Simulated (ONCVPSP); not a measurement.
**Es: ONCV pseudisation with LDA (Perdew-Zunger), scalar-relativistic reference atom.**

```json
{
  "Element": "Es",
  "Generator": "ONCVPSP 4.0.1",
  "Type": "optimised norm-conserving Vanderbilt (ONCV)",
  "Functional": "LDA (Perdew-Zunger)",
  "Relativity": "scalar-relativistic",
  "Frozen core": "[Xe] 4f14 5d10 6s2",
  "Valence charge": "19",
  "Reference configuration": "5f11 6p6 7s1.75 7p0.25",
  "Partial waves": "7s: rc 2.80 bohr, ncon 3, nbas 6, qcut 2.1 1/bohr, 2 projectors, debl 1.8 Ha; 6p+7p: rc 3.10 bohr, ncon 3, nbas 7, qcut 4 1/bohr, 2 projectors; d scattering state at 0.25 Ha: rc 3.30 bohr, ncon 4, nbas 8, qcut 2.9 1/bohr, 2 projectors, debl 1.7 Ha; 5f: rc 1.20 bohr, ncon 3, nbas 8, qcut 12.9 1/bohr, local",
  "Local potential": "the f channel",
  "Core correction": "none"
}
```

In the d channel the program set the typed energies aside and used -0.043, 1.657 Ha.

What the tests gave:

| Item | Value |
| --- | --- |
| Cutoffs needed | 67 Ha and 75 Ha (the cutoffs (Ha) at which the residual kinetic energy of the hardest occupied pseudo-wave falls to 1 and 0.1 mHa per electron) |
| Ghost test | ghosts flagged at negative energy: s at -408.5 eV, s at -68.4 eV, d at -44.9 eV; GHOST(+) flagged for p at 23.7 eV; a true bound ghost makes a file unfit for plane-wave use |
| Configuration tests | 1 of 4 tests not solved or not reliable |

Generation and tests took about 5 s on one core of a shared server CPU.
